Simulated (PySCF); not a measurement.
Si(F)2(NCO)(OH) (CHF2NO2Si), SMILES O=C=N[Si](O)(F)F.

The structure is a stationary point at PBE-D3(BJ)/def2-SVP. The structure was generated by enumeration, and PubChem lists no compound with its InChIKey, so it may never have been made. One conformer was computed; it need not be the lowest.

Two levels are set side by side: TDDFT-PBE/def2-SVPD (PySCF) and TDDFT-CAM-B3LYP/def2-SVPD (PySCF). Vertical, same geometry. The lowest singlet is HOMO→LUMO 99 % with PBE and HOMO−1→LUMO+2 53 %, HOMO→LUMO+1 24 %, HOMO→LUMO+3 14 % with the other functional; states are paired by order. Differences are taken from unrounded values.

```
quantity                              TDDFT-PBE
------------------------------------  ---------
lowest singlet excitation (eV)             6.92
lowest triplet excitation (TDA) (eV)       6.41
```

**Question.** These are the TDDFT-PBE values. What does TDDFT-CAM-B3LYP give? (Estimate from the structure and the level; the computed values follow.)

**Answer.** 
```tsv
quantity	TDDFT-CAM-B3LYP	TDDFT-PBE minus TDDFT-CAM-B3LYP
lowest singlet excitation (eV)	7.30	-0.38
lowest triplet excitation (TDA) (eV)	6.56	-0.14
```

A lower first singlet is the usual sign of a functional without exact exchange. Differences between two approximate levels are no errors against the true value.

Rough cost on one machine, each run with all the roots and properties that it gave: TDDFT-CAM-B3LYP against TDDFT-PBE about 9 times.
